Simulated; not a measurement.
C2H7ClSi2 can be A, `C=C(Cl)[SiH2][SiH3]`, or B, `Cl[SiH2][SiH]1CC1`.

Program: an electronic-structure code. Geometries: PBE0-D4/def2-TZVP. ΔE: electronic, gas phase. CCSD(T)/CBS is the MP2 limit (def2-TZVPP, def2-QZVPP) plus CCSD(T) − MP2 in def2-TZVPP, frozen cores. Functionals use def2-TZVPP. B3LYP here is the variant with VWN-RPA as its local correlation; programs differ in this. One conformer a species, not always the lowest.

Question: Which is lower in electronic energy at CCSD(T)/CBS, and by how much? (Estimate.)

Answer: The calculation gave: B, by 28.1 kcal/mol.

Question: Give E(B) − E(A) in kcal/mol with MP2/def2-TZVPP, CCSD/def2-TZVPP, HF/def2-TZVPP, ωB97M-V, r2SCAN-D4, PBE-D4, B3LYP. (Estimate.)

Answer: the program gave: MP2/def2-TZVPP -30.8, CCSD/def2-TZVPP -27.3, HF/def2-TZVPP -23.2, ωB97M-V -29.7, r2SCAN-D4 -30.5, PBE-D4 -29.1, B3LYP -25.6. None reverses the order clearly.

Largest T1 diagnostic: 0.012.

In def2-TZVPP, CCSD(T) changes the Hartree–Fock value by −4.0 kcal/mol (the triples alone add +0.2 kcal/mol) and MP2 changes it by −7.6 kcal/mol. From PBE to PBE0 (25 % exact exchange), in def2-TZVPP and without D4, E(B) − E(A) moves by −2.1 kcal/mol.

Wall-clock times of runs on species here (12 atoms): PBE-D4/def2-TZVPP single point (2 runs), 1.4 to 1.8 s each; CCSD(T)/def2-TZVPP single point (2 runs), 53 to 71 s each. They ran on 4 threads of AMD EPYC 9R45 or Intel Xeon 6975P-C. The hosts were shared, and the program was a development build.
